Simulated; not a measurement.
`C[CH](F)[GaH2]` + `C#C[SiH3]` → `C#C[SiH2][GaH2]` + `CCF` at 298.15 K and 1 bar (formal exchange of groups at a Ga–C bond).

Program: an electronic-structure code. Geometries: PBE0-D4/def2-TZVP. ΔE: electronic, gas phase. CCSD(T)/CBS is the MP2 limit (def2-TZVPP, def2-QZVPP) plus CCSD(T) − MP2 in def2-TZVPP, frozen cores. For Ga outer-core shells are correlated without core-valence functions, which leaves a few kJ/mol of doubt a bond. Scalar relativity is left out up to krypton.

```
          species  CCSD(T)/CBS energy (Eh)  H − E (kJ/mol)  S (J/(mol·K))
 `C[CH](F)[GaH2]`              -2103.41204           203.3          340.3
      `C#C[SiH3]`               -367.52081           128.8          268.3
`C#C[SiH2][GaH2]`              -2292.05082           150.3          359.3
            `CCF`               -178.90141           191.2          263.6
```

H − E and S are ideal-gas, rigid-rotor, harmonic terms from PBE0-D4/def2-TZVP, for one conformer and one mirror image of each species. 1 Eh = 2625.50 kJ/mol, R = 8.31446 J/(mol·K).

Problem. By hand: ΔE, ΔH, ΔS and ΔG.

Solution. ΔE = (-2292.05082) + (-178.90141) − (-2103.41204) − (-367.52081) = -0.01938 Eh = -50.9 kJ/mol. Δ(H − E) = 150.3 + 191.2 − 203.3 − 128.8 = 9.4, so ΔH = -41.5 kJ/mol. ΔS = 359.3 + 263.6 − 340.3 − 268.3 = 14.3 J/(mol·K). ΔG = -41.5 − 298.15 × (14.3)/1000 = -45.8 kJ/mol.

Problem. By hand: the equilibrium constant, and the temperature at which ΔG would vanish if ΔH and ΔS stayed fixed.

Solution. log₁₀ K = −ΔG/(RT ln 10) = 8.0. ΔH and −TΔS have one sign here, so there is no such temperature.

The number of gas molecules stays the same, so ΔS is small and ΔH decides. A doubt of 5 kJ/mol in ΔE shifts log₁₀ K by 0.9 here. Other conformers and mirror images would add mixing entropy, several J/(mol·K) or more a flexible species. Modes under 60 cm⁻¹, often nearly free rotors, make the harmonic entropy too high. These are equilibria of isolated gas molecules and say nothing of rates. Largest T1 diagnostic: 0.014 (customary marks: 0.02 for closed shells, 0.045 for open ones).

Wall-clock times of runs on species here (7 to 10 atoms): PBE0-D4/def2-TZVPP single point (4 runs), 0.85 to 5.5 s each; MP2/def2-QZVPP single point (4 runs), 4.9 to 35 s each; PBE0-D4/def2-TZVP relaxation (4 runs), 4.9 to 76 s each; CCSD(T)/def2-TZVPP single point (4 runs), 6.5 s to 2.7 min each; PBE0-D4/def2-TZVP vibrational analysis (4 runs), 29 s to 3.6 min each. They ran on 2 to 4 threads of Arm Neoverse V1 (where recorded). Some hosts were shared, and the program was a development build.
